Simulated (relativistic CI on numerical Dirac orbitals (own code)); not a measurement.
## Electric-dipole lines of Sg⁸⁺

Calculated at this level of theory: Dirac-Coulomb-Breit CI, KLI orbitals optimised for each configuration, a model potential for QED, unscaled Slater integrals (own radial code, finite nucleus).

Configurations in the expansion (outside the closed core [Xe] 4f14): 5d¹⁰5f¹²6s²6p⁶, 5d¹⁰5f¹⁴6s²6p⁴, 5d¹⁰5f¹³6s²6p⁵, 5d¹⁰5f¹²6s²6p⁵6d, 5d¹⁰5f¹³6s²6p⁴6d, 5d¹⁰5f¹⁴6s6p⁵, 5d¹⁰5f¹¹6s²6p⁶6d, 5d¹⁰5f¹³6s²6p⁴7s, 5d¹⁰5f¹⁴6p⁶, 5d¹⁰5f¹²6s²6p⁵6f, 5d¹⁰5f¹³6s6p⁶, 5d¹⁰5f¹¹6s²6p⁶7s, 5d¹⁰5f¹²6s6p⁶6d, 5d¹⁰5f¹³6s²6p⁴7p, 5d¹⁰5f¹¹6s²6p⁶7p, 5d⁹5f¹³6s²6p⁶. Levels of other configurations are missing.

| λ vac (Å) | Lower | Upper | A (s⁻¹) | E lower (cm⁻¹) | E upper (cm⁻¹) |
| --- | --- | --- | --- | --- | --- |
| 279.81 | 5d¹⁰5f¹³6s²6p⁵ ³F4 [1] | 5d¹⁰5f¹²6s²6p⁵6d ³F°3 [186] | 1.09e+09 | 0 | 357390 |
| 280.37 | 5d¹⁰5f¹³6s²6p⁵ ³F4 [1] | 5d¹⁰5f¹²6s²6p⁵6d ³F°4 [184] | 6.22e+08 | 0 | 356668 |
| 281.36 | 5d¹⁰5f¹³6s²6p⁵ ³F4 [1] | 5d¹⁰5f¹²6s²6p⁵6d ³F°4 [175] | 9.89e+08 | 0 | 355416 |
| 281.53 | 5d¹⁰5f¹³6s²6p⁵ ³F4 [1] | 5d¹⁰5f¹²6s²6p⁵6d ³G°5 [172] | 7.73e+08 | 0 | 355204 |
| 282.86 | 5d¹⁰5f¹³6s²6p⁵ ³F4 [1] | 5d¹⁰5f¹²6s²6p⁵6d ⁵F°5 [166] | 5.98e+08 | 0 | 353527 |
| 283.26 | 5d¹⁰5f¹³6s²6p⁵ ¹F3 [2] | 5d¹⁰5f¹²6s²6p⁵6d ³D°2 [178] | 2.60e+09 | 2732 | 355760 |
| 283.54 | 5d¹⁰5f¹³6s²6p⁵ ¹F3 [2] | 5d¹⁰5f¹²6s²6p⁵6d ³F°4 [175] | 1.38e+09 | 2732 | 355416 |
| 283.98 | 5d¹⁰5f¹⁴6s²6p⁴ ³P2 [4] | 5d¹⁰5f¹³6s²6p⁴6d ³D°2 [192] | 2.32e+09 | 6176 | 358308 |
| 284.20 | 5d¹⁰5f¹³6s²6p⁵ ³F4 [1] | 5d¹⁰5f¹²6s²6p⁵6d ³F°4 [159] | 2.74e+09 | 0 | 351871 |
| 285.30 | 5d¹⁰5f¹³6s²6p⁵ ³G5 [3] | 5d¹⁰5f¹²6s²6p⁵6d ³G°5 [182] | 8.17e+08 | 5700 | 356215 |
| 285.55 | 5d¹⁰5f¹³6s²6p⁵ ³G5 [3] | 5d¹⁰5f¹²6s²6p⁵6d ³I°6 [180] | 1.16e+09 | 5700 | 355896 |
| 285.65 | 5d¹⁰5f¹³6s²6p⁵ ³F4 [1] | 5d¹⁰5f¹²6s²6p⁵6d ³G°5 [150] | 1.14e+09 | 0 | 350081 |
| 286.08 | 5d¹⁰5f¹³6s²6p⁵ ³F4 [1] | 5d¹⁰5f¹²6s²6p⁵6d ³G°5 [145] | 4.92e+08 | 0 | 349556 |
| 286.75 | 5d¹⁰5f¹³6s²6p⁵ ¹F3 [2] | 5d¹⁰5f¹²6s²6p⁵6d ¹D°2 [158] | 1.23e+09 | 2732 | 351463 |
| 287.62 | 5d¹⁰5f¹³6s²6p⁵ ³F4 [1] | 5d¹⁰5f¹³6s²6p⁴6d ³D°3 [138] | 1.19e+09 | 0 | 347678 |
| 287.75 | 5d¹⁰5f¹⁴6s²6p⁴ ³P2 [4] | 5d¹⁰5f¹²6s²6p⁵6d ⁵G°3 [167] | 1.45e+09 | 6176 | 353704 |
| 288.68 | 5d¹⁰5f¹³6s²6p⁵ ¹F3 [2] | 5d¹⁰5f¹²6s²6p⁵6d ³F°4 [144] | 9.77e+08 | 2732 | 349135 |
| 288.76 | 5d¹⁰5f¹²6s²6p⁶ ³H6 [5] | 5d¹⁰5f¹²6s²6p⁵6d ³G°5 [182] | 7.69e+08 | 9905 | 356215 |
| 289.81 | 5d¹⁰5f¹³6s²6p⁵ ³G5 [3] | 5d¹⁰5f¹²6s²6p⁵6d ³F°4 [154] | 6.93e+08 | 5700 | 350750 |
| 289.90 | 5d¹⁰5f¹³6s²6p⁵ ¹F3 [2] | 5d¹⁰5f¹³6s²6p⁴6d ³D°3 [138] | 1.16e+09 | 2732 | 347678 |
| 293.36 | 5d¹⁰5f¹³6s²6p⁵ ¹F3 [2] | 5d¹⁰5f¹²6s²6p⁵6d ³D°2 [121] | 1.98e+09 | 2732 | 343605 |
| 293.38 | 5d¹⁰5f¹³6s²6p⁵ ³F4 [1] | 5d¹⁰5f¹²6s²6p⁵6d ³F°4 [114] | 6.32e+08 | 0 | 340852 |
| 297.29 | 5d¹⁰5f¹³6s²6p⁵ ³G5 [3] | 5d¹⁰5f¹²6s²6p⁵6d ³H°6 [118] | 7.13e+08 | 5700 | 342070 |
| 297.30 | 5d¹⁰5f¹³6s²6p⁵ ³F4 [1] | 5d¹⁰5f¹³6s²6p⁴6d ³F°4 [97] | 5.46e+08 | 0 | 336364 |
| 302.39 | 5d¹⁰5f¹³6s²6p⁵ ³F4 [1] | 5d¹⁰5f¹³6s²6p⁴6d ³F°3 [79] | 8.67e+08 | 0 | 330696 |
| 304.75 | 5d¹⁰5f¹³6s²6p⁵ ³G5 [3] | 5d¹⁰5f¹²6s²6p⁵6d ³F°4 [90] | 1.11e+09 | 5700 | 333834 |
| 304.91 | 5d¹⁰5f¹³6s²6p⁵ ¹F3 [2] | 5d¹⁰5f¹³6s²6p⁴6d ³F°3 [79] | 9.56e+08 | 2732 | 330696 |
| 324.76 | 5d¹⁰5f¹³6s²6p⁵ ³F4 [1] | 5d¹⁰5f¹³6s²6p⁴6d ³G°4 [38] | 4.93e+08 | 0 | 307921 |
| 330.88 | 5d¹⁰5f¹³6s²6p⁵ ³G5 [3] | 5d¹⁰5f¹³6s²6p⁴6d ³G°4 [38] | 1.04e+09 | 5700 | 307921 |
| 346.19 | 5d¹⁰5f¹³6s²6p⁵ ³G5 [3] | 5d¹⁰5f¹³6s²6p⁴6d ⁵D°4 [30] | 5.65e+08 | 5700 | 294563 |

Terms are leading LS components. Brackets give the number of a level in order of energy, since labels repeat. The list gives strong lines, with weight on those to low levels, without lines whose two gauges differ by over a factor of 2.5, among the lowest 200 of 2929 levels, so that lines to higher ones, which can be the strongest, are missing. Levels whose partners in the same complex of configurations lie outside the list can be far off, and so can their lines. Rates are taken at the computed energies, electric ones in the length gauge.

At this charge configurations can still be misplaced by up to about 7 % of their energy. Levels and lines within the n = 5 or 6 shells can be off by up to 10 % or somewhat more, and those that change n by about 2 %, since core polarisation is missing. Levels that differ in their count of f electrons can be misplaced by several ten thousand cm⁻¹, since the correlation energy of f electrons is missing or only estimated; rates across such gaps can be off by orders of magnitude. The computed lowest level isn't the tabulated ground level, which NIST ASD gives as 5f12 3H6.

LS names give the leading component of a level, which can be under half, so a name can repeat, a term be missing and a line seem to break the LS rules.

Cost: the calculation behind this took 4.8 s of wall time on one thread (processor not recorded).
